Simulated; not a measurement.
Values are calculated unless marked as measured or tabulated.
Po12+, configuration [Xe] 4f14 5d4 (the NIST ground configuration).

Level of theory: scalar-relativistic Kohn-Sham, PBE, spin-polarised, spherical densities, finite nucleus; open shells are filled with parallel spins first (spin-orbit coupling, left out, can overturn this in heavy ions); Fermi nuclear charge, rms radius 5.5628 fm (a radial shooting solver on a logarithmic mesh with Libxc functionals).

Energy parts (eV):
total: -602523.79
kinetic: 685492.69
electron-nucleus: -1492107.54
Hartree: 214840.22
exchange-correlation: -10749.16

Orbitals (lengths in bohr, moments of r in powers of bohr):
[
 {"orbital": "1s down", "occ.": "1", "eigenvalue (eV)": "-93428.05", "<r^2>": "0.0003356", "<r^4>": "3.136e-07"},
 {"orbital": "1s up", "occ.": "1", "eigenvalue (eV)": "-93428.05", "<r^2>": "0.0003356", "<r^4>": "3.136e-07"},
 {"orbital": "2s up", "occ.": "1", "eigenvalue (eV)": "-17042.08", "<r^2>": "0.005075", "<r^4>": "0.00004478"},
 {"orbital": "2s down", "occ.": "1", "eigenvalue (eV)": "-17041.40", "<r^2>": "0.005075", "<r^4>": "0.00004478"},
 {"orbital": "2p up", "occ.": "3", "eigenvalue (eV)": "-14575.24", "<r^2>": "0.004358", "<r^4>": "0.00003775"},
 {"orbital": "2p down", "occ.": "3", "eigenvalue (eV)": "-14574.68", "<r^2>": "0.004358", "<r^4>": "0.00003775"},
 {"orbital": "3s up", "occ.": "1", "eigenvalue (eV)": "-4298.106", "<r^2>": "0.03257", "<r^4>": "0.001598"},
 {"orbital": "3s down", "occ.": "1", "eigenvalue (eV)": "-4297.833", "<r^2>": "0.03257", "<r^4>": "0.001598"},
 {"orbital": "3p up", "occ.": "3", "eigenvalue (eV)": "-3595.371", "<r^2>": "0.03394", "<r^4>": "0.001803"},
 {"orbital": "3p down", "occ.": "3", "eigenvalue (eV)": "-3595.068", "<r^2>": "0.03393", "<r^4>": "0.001802"},
 {"orbital": "3d up", "occ.": "5", "eigenvalue (eV)": "-2899.351", "<r^2>": "0.02812", "<r^4>": "0.001383"},
 {"orbital": "3d down", "occ.": "5", "eigenvalue (eV)": "-2898.849", "<r^2>": "0.02812", "<r^4>": "0.001383"},
 {"orbital": "4s up", "occ.": "1", "eigenvalue (eV)": "-1161.822", "<r^2>": "0.1542", "<r^4>": "0.03416"},
 {"orbital": "4s down", "occ.": "1", "eigenvalue (eV)": "-1161.189", "<r^2>": "0.1542", "<r^4>": "0.03415"},
 {"orbital": "4p up", "occ.": "3", "eigenvalue (eV)": "-931.1791", "<r^2>": "0.1770", "<r^4>": "0.04598"},
 {"orbital": "4p down", "occ.": "3", "eigenvalue (eV)": "-930.5829", "<r^2>": "0.1769", "<r^4>": "0.04590"},
 {"orbital": "4d up", "occ.": "5", "eigenvalue (eV)": "-670.6005", "<r^2>": "0.1967", "<r^4>": "0.06034"},
 {"orbital": "4d down", "occ.": "5", "eigenvalue (eV)": "-669.8911", "<r^2>": "0.1964", "<r^4>": "0.06003"},
 {"orbital": "4f up", "occ.": "7", "eigenvalue (eV)": "-384.3987", "<r^2>": "0.2143", "<r^4>": "0.08558"},
 {"orbital": "4f down", "occ.": "7", "eigenvalue (eV)": "-383.5243", "<r^2>": "0.2128", "<r^4>": "0.08396"},
 {"orbital": "5s up", "occ.": "1", "eigenvalue (eV)": "-375.7353", "<r^2>": "0.6928", "<r^4>": "0.6681"},
 {"orbital": "5s down", "occ.": "1", "eigenvalue (eV)": "-371.7456", "<r^2>": "0.6873", "<r^4>": "0.6590"},
 {"orbital": "5p up", "occ.": "3", "eigenvalue (eV)": "-306.3401", "<r^2>": "0.8551", "<r^4>": "1.027"},
 {"orbital": "5p down", "occ.": "3", "eigenvalue (eV)": "-301.6888", "<r^2>": "0.8507", "<r^4>": "1.020"},
 {"orbital": "5d up", "occ.": "4", "eigenvalue (eV)": "-224.6615", "<r^2>": "1.149", "<r^4>": "1.900"},
 {"orbital": "5d down", "occ.": "0", "eigenvalue (eV)": "-219.6862", "<r^2>": "1.154", "<r^4>": "1.925"},
 {"orbital": "6s up", "occ.": "0", "eigenvalue (eV)": "-174.5530", "<r^2>": "2.503", "<r^4>": "8.410"},
 {"orbital": "6s down", "occ.": "0", "eigenvalue (eV)": "-171.4454", "<r^2>": "2.529", "<r^4>": "8.572"},
 {"orbital": "6p up", "occ.": "0", "eigenvalue (eV)": "-149.6682", "<r^2>": "3.086", "<r^4>": "12.79"},
 {"orbital": "6p down", "occ.": "0", "eigenvalue (eV)": "-146.9459", "<r^2>": "3.114", "<r^4>": "13.02"}
]

The highest occupied level is 5d up at -224.66 eV. The electron density at the nucleus is 3.487e+06 e/bohr^3 (large components only). Spin moment in Bohr magnetons: 4.

Cost: the calculation behind this took 3.6 s of wall time on one thread (processor not recorded).
